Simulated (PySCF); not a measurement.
Cu(en)2 (C4H16CuN4), SMILES C1C[NH2]->[Cu+2]2(<-[NH2]1)<-[NH2]CC[NH2]->2 (connectivity only; charge and spin as stated), charge +2, multiplicity 2.

Coordinates come from a r2SCAN-D4/def2-SVP optimisation. The spin state was assumed, not searched. The isomer is the one that the SMILES or the coordinates give; other isomers of the formula were not compared. Other conformers were not sampled.

These are PySCF with PBE/def2-SVP values and carry that method's errors.

The molecule is in vacuum.

Computed frontier levels, dipole moment and polarisability:
| Quantity | Result |
|---|---|
| α spin, highest occupied and lowest empty level | -13.47 and -8.58 eV |
| β spin, highest occupied and lowest empty level | -15.17 and -12.50 eV |
| dipole moment about the centre of nuclear charge | 0.00 D |
| mean static polarisability | 94.2 bohr³ (13.96 Å³) |
| polarisability, principal values | 68.2, 89.3, 125.0 bohr³ |
| ⟨S²⟩ | 0.751 (pure state 0.75) |
